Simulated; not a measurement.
Reactions of FGeH$_{7}$Si$_{2}$, SMILES `[F][GeH2][SiH2][SiH3]`.

Gas-phase electronic energies from the program, PBE0-D4/def2-TZVP geometries. CBS: MP2 limit from def2 TZ/QZ plus the TZ coupled-cluster correction, frozen cores. This one scheme is used for every species. DFT in def2-TZVPP. B3LYP here is the variant with VWN-RPA as its local correlation; programs differ in this. Elements past krypton have def2 core potentials. For Ge, Sn outer-core shells are correlated without core-valence functions, which leaves a few kJ/mol of doubt a bond. Scalar relativity is left out up to krypton. One conformer a species, not always the lowest.

| reaction | CCSD/CBS(def2) (kcal/mol) | MP2/CBS(def2) (kcal/mol) | B3LYP-D4 (kcal/mol) | r2SCAN-D4 (kcal/mol) |
| --- | --- | --- | --- | --- |
| `[F][GeH2][SiH2][SiH3]` + `C[O][Al]([OH])[OH]` → `C[O][Al]([OH])[O][SiH3]` + `[F][GeH2][SiH3]` | -24.6 | -24.7 | -23.8 | -22.1 |
| `[F][GeH2][SiH2][SiH3]` + `BN` → `NB[SiH2][SiH3]` + `[F][GeH3]` | 7.8 | 8.1 | 8.1 | 7.3 |
| `[F][GeH2][SiH2][SiH3]` + `[OH][SnH3]` → `[SiH3][SiH2][O][SnH3]` + `[F][GeH3]` | -19.8 | -20.0 | -18.8 | -17.4 |
| `[F][GeH2][SiH2][SiH3]` + `OC(F)(F)F` → `[F][GeH2][O]C(F)(F)F` + disilane | -5.6 | -5.9 | -5.3 | -4.7 |

Task: Give the CCSD(T)/CBS values in the same order. (Estimate.)

Result: The calculation gave: -23.5, 7.7, -19.1, -5.3 kcal/mol.

Largest T1 diagnostic: 0.014, for `NB[SiH2][SiH3]`.

Wall times of runs on species here: PBE0-D4/def2-TZVP vibrational analysis (8 runs), 9 s to 1.9 min each. They ran on 2 to 4 threads of AMD EPYC 7R13 or Arm Neoverse V1 (where recorded), plus one NVIDIA H100 GPU for one of the runs. Some shared hosts and GPUs; development build.
